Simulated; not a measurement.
Ge3C4⁻, relaxed as a doublet with UKS PBE0-D4/def2-SVPD, starting from the PBE0-D4/def2-SVP geometry of the neutral singlet. Force threshold 0.02 eV/Å.

The relaxation made no stability test and no search for a lower SCF solution. The structure comes from a short search, and lower isomers may exist.

Start:

Cartesian coordinates in Å:
```
Ge -0.3225 2.0727 -0.5639
Ge 0.1444 -2.1447 0.3114
Ge 0.8254 0.3349 1.1705
C 0.8563 0.5125 -1.1129
C 0.9934 -0.7170 -0.8577
C -1.1806 -0.6440 0.6543
C -1.3164 0.5856 0.3982
```

Estimate the energy that the relaxation releases and the steps that it takes.

23.9 kJ/mol, in 5 steps; 48 s on 4 threads of Arm Neoverse V2 on a shared host. No frequencies were taken in this run, so the end may be a saddle point.

Does the start keep its bonding and symmetry?

By distances, no bond broke or formed. The bond that changes most is C6–C7, from 1.26 to 1.30 Å (atoms count from 1). Point group C2v at the start, C2v at the end, both within 0.05 Å.

Predict the relaxed structure.


```xyz
7

Ge   -0.359    1.991   -0.612
Ge    0.094   -2.098    0.237
Ge    0.802    0.325    1.138
C     0.931    0.539   -1.111
C     1.071   -0.725   -0.849
C    -1.200   -0.648    0.730
C    -1.340    0.616    0.468
```
Bond lengths: 8 × C–Ge 2.00 to 2.26 Å; 2 × Ge–Ge 2.68 Å; 2 × C–C 1.30 Å.
